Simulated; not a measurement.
Relaxations of different proposals for one formula. TiF(OH)3. Multiplicity 1 throughout.

The numbers are results of PBE0/def2-TZVP, restricted, not measurements.

```csv
,start,first stationary point,final structure,point group,ΔE (kcal/mol)
A,"square planar, trans F/O, O/O",minimum,"same bonds, tetrahedral; against C: another conformation, F–Ti–O–H torsions 17/101/125° against 117°",C1,0.6
B,"seesaw, trans F/O",minimum,"same bonds, tetrahedral; against C: another conformation, F–Ti–O–H torsions 17/101/125° against 117°",C1,0.6
C,"trigonal monopyramidal, O at the apex",minimum,"same bonds, tetrahedral",C3,0.0
D,square pyramidal with the centre at the apex,minimum,"same bonds, tetrahedral; against C: another conformation, F–Ti–O–H torsions 17/102/125° against 117°",C1,0.6
E,tetrahedral,minimum,"same bonds, tetrahedral; against C: another conformation, F–Ti–O–H torsions 0/95° against 117°",Cs,0.9
```

ΔE is the electronic energy of the final structure above the lowest one found. Bonds are judged by distance (1.2 times the sum of covalent radii, 1.32 for bridging hydrogen, 1.5 where pieces are held stiffly; atoms across a flat four-ring of two O, N, S or halogen bridges, and doubly bridged s-block atoms, are not joined). These are local relaxations, not a global search.
